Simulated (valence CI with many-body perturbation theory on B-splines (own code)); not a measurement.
## Md LXX: fill in the table

Computed by relativistic CI+MBPT: four valence electrons over a frozen Dirac-Fock core [Ar] 3d10, radial functions for each j: 11 s, 11 p, 10 d, 8 f, 5 g, 2 h, with the one-electron correlation potential Σ1 (screened to all orders), the two-electron term Σ2, the three-electron term Σ3, Breit, model QED; selected single and double excitations, second order for the rest, scaled by the run's own slope (own B-spline code, finite nucleus).

No measured spectrum was set against this ion. As an estimate, large intervals hold to a few tenths of a per cent, small ones and those within an open d or f shell to about a per cent. Among the levels kept, up to 610 cm⁻¹ of a level comes from second order outside the variational space, and about a tenth of that is noise between levels of different J, which matters for small intervals.

```
                     Level  E (Ry)
        (4s^2 4p1/2^2) J=0   0.000
    (4s^2 4p1/2 4p3/2) J=1  37.960
    (4s^2 4p1/2 4p3/2) J=2       ?
    (4s 4p1/2^2 4p3/2) J=2  50.880
    (4s 4p1/2^2 4p3/2) J=1  52.489
    (4s^2 4p1/2 4d3/2) J=2  56.466
    (4s^2 4p1/2 4d3/2) J=1  58.708
    (4s^2 4p1/2 4d5/2) J=2  65.113
    (4s^2 4p1/2 4d5/2) J=3  65.253
    (4s 4p1/2^2 4d3/2) J=1  69.531
    (4s 4p1/2^2 4d3/2) J=2  70.006
        (4s^2 4p3/2^2) J=2       ?
        (4s^2 4p3/2^2) J=0  77.813
    (4s 4p1/2^2 4d5/2) J=3       ?
    (4s 4p1/2^2 4d5/2) J=2       ?
    (4s^2 4p1/2 4f5/2) J=3  84.811
    (4s^2 4p1/2 4f5/2) J=2       ?
    (4s^2 4p1/2 4f7/2) J=3  87.627
    (4s^2 4p1/2 4f7/2) J=4       ?
(4s 4p1/2 4p3/2^2) J=2 [a]  88.244
```

Levels are named by their leading jj configuration (3d3/2^4 stands for four electrons in 3d with j = 3/2), which in mixed levels can hold well under half, so a name can repeat and another be missing. Letters in brackets count levels of one name in rising energy.

Problem. The levels stand in rising order. What does the calculation give for the missing energies?

Solution. (4s^2 4p1/2 4p3/2) J=2 38.426; (4s^2 4p3/2^2) J=2 76.763; (4s 4p1/2^2 4d5/2) J=3 77.872; (4s 4p1/2^2 4d5/2) J=2 78.802; (4s^2 4p1/2 4f5/2) J=2 85.573; (4s^2 4p1/2 4f7/2) J=4 87.667.

The run behind this took 69 s (wall time) on one thread of AMD EPYC 9R45 (Zen 5). The host was shared with other jobs.
